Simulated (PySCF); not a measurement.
B3LYP has the VWN-RPA correlation part, as in Gaussian. Delta-SCF ions had no search for a lower state. 

Cartesian coordinates (Å):
```xyz
19

B     -0.0018     0.0000     0.0005
B      1.6171    -0.0029     0.0011
B      0.4977     1.5793     0.0013
B     -1.3252     0.9598     0.0007
B     -1.3282    -0.9566    -0.0018
B      0.4929    -1.5804    -0.0010
B      3.2897    -0.0010     0.0022
B      2.7554     1.4403     0.0025
B      1.8354     2.7223     0.0026
B      0.4389     3.2882     0.0022
B     -1.0521     2.8004     0.0017
B     -2.4827     2.1760     0.0012
B     -3.1133     0.7942    -0.0005
B     -3.1157    -0.7936    -0.0022
B     -2.4844    -2.1746    -0.0035
B     -1.0530    -2.7985    -0.0035
B      0.4372    -3.2882    -0.0025
B      1.8337    -2.7217    -0.0011
B      2.7584    -1.4427     0.0006
```
Charge -1, spin multiplicity 1.

**Question.** Estimate the total energy, HOMO and vertical detachment energy (Delta-SCF) that B3LYP-D3(BJ)/def2-SVPD // PBE0-D3(BJ)/def2-SVP run with PySCF 2.14.0 returns for this input.

**Answer.** 
The total energy is -12836.76 eV and the HOMO comes out as -2.96 eV. The vertical detachment energy (Delta-SCF) comes out as 4.35 eV.
